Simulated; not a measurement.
Th I, 90 electrons, occupied as [Rn] 5f1 6d1 7s2 (not the ground configuration). Method: scalar-relativistic Kohn-Sham, PBE, spin-polarised, spherical densities, finite nucleus; open shells are filled with parallel spins first (spin-orbit coupling, left out, can overturn this in heavy ions); Fermi nuclear charge, rms radius 5.7848 fm; computed with a radial shooting solver on a logarithmic mesh with Libxc functionals.

Local quantities along the radius. ELF = 1/(1 + alpha^2) is the electron localisation function; alpha = (tau - tau_W)/tau_unif compares the Pauli kinetic energy density with that of the uniform gas (summed over spins); r v_xc is r times the local exchange-correlation potential of spin up (hartree bohr); 4 pi r^2 rho is in e/bohr. tau is taken from the large components.

| r (bohr) | ELF | alpha | r v_xc | 4 pi r^2 rho |
|---|---|---|---|---|
| 0.0009044 | 1.000 | 0.02055 | -0.1569 | 17.18 |
| 0.001061 | 1.000 | 0.02189 | -0.1677 | 21.27 |
| 0.001246 | 0.999 | 0.02354 | -0.1805 | 26.20 |
| 0.001462 | 0.999 | 0.02561 | -0.1955 | 32.08 |
| 0.001729 | 0.999 | 0.02836 | -0.2135 | 39.38 |
| 0.002029 | 0.999 | 0.03173 | -0.2331 | 47.46 |
| 0.002381 | 0.999 | 0.03609 | -0.2547 | 56.65 |
| 0.002794 | 0.998 | 0.04185 | -0.2786 | 66.86 |
| 0.003279 | 0.998 | 0.04959 | -0.3042 | 77.88 |
| 0.003848 | 0.996 | 0.06024 | -0.3314 | 89.34 |
| 0.004516 | 0.994 | 0.07525 | -0.3597 | 100.7 |
| 0.005299 | 0.991 | 0.09700 | -0.3883 | 111.2 |
| 0.006219 | 0.984 | 0.1295 | -0.4164 | 120.0 |
| 0.007298 | 0.969 | 0.1792 | -0.4429 | 126.1 |
| 0.008564 | 0.938 | 0.2575 | -0.4667 | 129.0 |
| 0.01005 | 0.873 | 0.3819 | -0.4869 | 128.2 |
| 0.01189 | 0.743 | 0.5874 | -0.5040 | 124.2 |
| 0.01395 | 0.570 | 0.8683 | -0.5167 | 118.8 |
| 0.01637 | 0.415 | 1.187 | -0.5277 | 114.4 |
| 0.01921 | 0.339 | 1.395 | -0.5433 | 114.2 |
| 0.02255 | 0.357 | 1.341 | -0.5801 | 120.6 |
| 0.02646 | 0.461 | 1.082 | -0.6475 | 134.0 |
| 0.03105 | 0.603 | 0.8106 | -0.7306 | 151.7 |
| 0.03644 | 0.710 | 0.6390 | -0.8077 | 167.9 |
| 0.04276 | 0.744 | 0.5872 | -0.8652 | 175.6 |
| 0.05018 | 0.693 | 0.6658 | -0.8959 | 170.9 |
| 0.05888 | 0.549 | 0.9054 | -0.9007 | 156.5 |
| 0.0691 | 0.392 | 1.246 | -0.8955 | 142.3 |
| 0.08109 | 0.356 | 1.344 | -0.9268 | 139.4 |
| 0.09592 | 0.483 | 1.034 | -1.044 | 151.5 |
| 0.1126 | 0.646 | 0.7399 | -1.169 | 165.8 |
| 0.1321 | 0.708 | 0.6428 | -1.238 | 165.3 |
| 0.155 | 0.618 | 0.7864 | -1.226 | 143.5 |
| 0.1819 | 0.395 | 1.238 | -1.158 | 114.7 |
| 0.2135 | 0.303 | 1.516 | -1.139 | 101.0 |
| 0.2505 | 0.464 | 1.074 | -1.300 | 108.5 |
| 0.294 | 0.667 | 0.7061 | -1.458 | 119.3 |
| 0.345 | 0.715 | 0.6310 | -1.511 | 111.9 |
| 0.4049 | 0.611 | 0.7978 | -1.435 | 85.59 |
| 0.4751 | 0.397 | 1.233 | -1.290 | 57.76 |
| 0.5575 | 0.320 | 1.458 | -1.207 | 42.27 |
| 0.6543 | 0.488 | 1.024 | -1.285 | 37.28 |
| 0.774 | 0.650 | 0.7346 | -1.347 | 33.06 |
| 0.9083 | 0.604 | 0.8095 | -1.306 | 25.73 |
| 1.066 | 0.444 | 1.119 | -1.204 | 17.90 |
| 1.251 | 0.360 | 1.333 | -1.129 | 12.57 |
| 1.468 | 0.448 | 1.110 | -1.130 | 9.673 |
| 1.723 | 0.587 | 0.8393 | -1.137 | 7.576 |
| 2.021 | 0.591 | 0.8318 | -1.095 | 5.446 |
| 2.372 | 0.439 | 1.131 | -1.005 | 3.517 |
| 2.784 | 0.272 | 1.637 | -0.9099 | 2.183 |
| 3.267 | 0.234 | 1.810 | -0.8557 | 1.441 |
| 3.834 | 0.333 | 1.417 | -0.8422 | 1.025 |
| 4.499 | 0.489 | 1.023 | -0.8098 | 0.7106 |
| 5.322 | 0.550 | 0.9054 | -0.7084 | 0.4183 |
| 6.245 | 0.453 | 1.098 | -0.5821 | 0.2078 |
| 7.329 | 0.244 | 1.761 | -0.4950 | 0.08372 |
| 8.6 | 0.070 | 3.648 | -0.4133 | 0.02664 |
| 10.09 | 0.010 | 9.796 | -0.3001 | 0.006434 |
| 11.84 | 0.001 | 34.50 | -0.1859 | 0.001141 |
| 13.9 | 0.000 | 159.9 | -0.1011 | 0.0001455 |

On this mesh the ELF has minima near r = 0.019, 0.081, 0.21, 0.56, 1.3, 3.3 bohr, which separate the shells, and maxima near 0.043 (0.74), 0.13 (0.71), 0.34 (0.72), 0.77 (0.65), 2.0 (0.59), 5.3 (0.55).

Self-consistent cycle (total energy in hartree, residual of the potential): 1: -26432.42625, 9e+00; 2: -26433.99922, 5e+00; 3: -26433.67899, 9e-01; 4: -26433.45804, 1e-01; 5: -26433.46424, 2e-02; 6: -26433.46997, 7e-04; 7: -26433.47002, 5e-04; 8: -26433.47003, 1e-04; 9: -26433.47003, 1e-05; 10: -26433.47003, 6e-06; 11: -26433.47003, 3e-07; 12: -26433.47003, 8e-08; 13: -26433.47003, 3e-08; 14: -26433.47003, 1e-08.

The run behind this took 0.32 s (wall time) on one thread of Arm Neoverse V2. The host was shared with other jobs.
